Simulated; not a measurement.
CH3NS, SMILES `N[C]S` (charge 0, multiplicity 3).

Cartesian coordinates (Å):
SMILES: N[C]S
```xyz
6

N     -0.9224     0.1907     0.4595
C      0.1182    -0.6729     0.2687
S      1.6068    -0.4242    -0.4844
H     -1.5082    -0.0223     1.2537
H     -1.4713     0.4290    -0.3604
H      2.1770     0.4997     0.3398
```
Charge 0, spin multiplicity 3.

Question: Give the CASSCF energy, the corrected energy and the weight of the reference for frozen-core fic-MRCISD+Q@CASSCF(2e,2o)/cc-pVTZ // PBE0-D3(BJ)/def2-TZVP.

Answer: 
The CASSCF energy is -491.5411 Ha. A triplet in (2e,2o) is a single configuration, so this equals the ROHF energy and the natural occupations are 1.00, 1.00 by construction. The corrected energy is -492.0863 Ha and the weight of the reference comes out as 0.871.
